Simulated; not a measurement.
All-electron atom: the livermorium ion Lv12+ in [Rn] 5f13 6d5 (not the ground configuration). Method: scalar-relativistic Kohn-Sham, LDA (Slater exchange, Perdew-Wang correlation), spin-polarised, spherical densities, finite nucleus; open shells are filled with parallel spins first (spin-orbit coupling, left out, can overturn this in heavy ions); Fermi nuclear charge, rms radius 6.12 fm (estimated from 0.836 A^(1/3) + 0.57 fm); computed with a radial shooting solver on a logarithmic mesh with Libxc functionals.

Radial electron density D(r) = 4 pi r^2 rho(r):

| r (bohr) | D(r) (e/bohr) | spin D(r) |
|---|---|---|
| 0.001373 | 110.4 | -0.000693 |
| 0.001831 | 135.3 | -0.000808 |
| 0.002442 | 159.5 | -0.000893 |
| 0.003256 | 178.8 | -0.000925 |
| 0.004309 | 188.3 | -0.000908 |
| 0.005747 | 184.9 | -0.000892 |
| 0.007665 | 170.1 | -0.000954 |
| 0.01022 | 155.5 | -0.000845 |
| 0.01363 | 159.8 | 0.00141 |
| 0.01819 | 193.4 | 0.0133 |
| 0.02426 | 235.9 | 0.0547 |
| 0.03235 | 242.8 | 0.160 |
| 0.04315 | 207.6 | 0.351 |
| 0.05755 | 198.5 | 0.544 |
| 0.07676 | 239.4 | 0.527 |
| 0.1024 | 228.5 | 0.384 |
| 0.1365 | 172.6 | 0.847 |
| 0.1821 | 188.4 | 1.51 |
| 0.2429 | 168.3 | 0.478 |
| 0.324 | 92.10 | 0.459 |
| 0.4286 | 82.98 | 3.16 |
| 0.5717 | 70.26 | 2.48 |
| 0.7625 | 40.15 | 2.39 |
| 1.017 | 23.05 | 6.12 |
| 1.356 | 9.233 | 4.96 |
| 1.809 | 1.661 | 1.27 |
| 2.413 | 0.09751 | 0.0884 |
| 3.218 | 0.001261 | 0.00123 |

D(r) has 5 maxima, at r = 0.00463, 0.0292, 0.0859, 0.200, 0.453 bohr, and minima at 0.0113, 0.0523, 0.146, 0.380 bohr, inside which lie 1.76, 10.45, 30.13, 62.91 electrons.

Run time: the calculation behind this needed 0.36 s of wall time on one thread (processor not recorded).
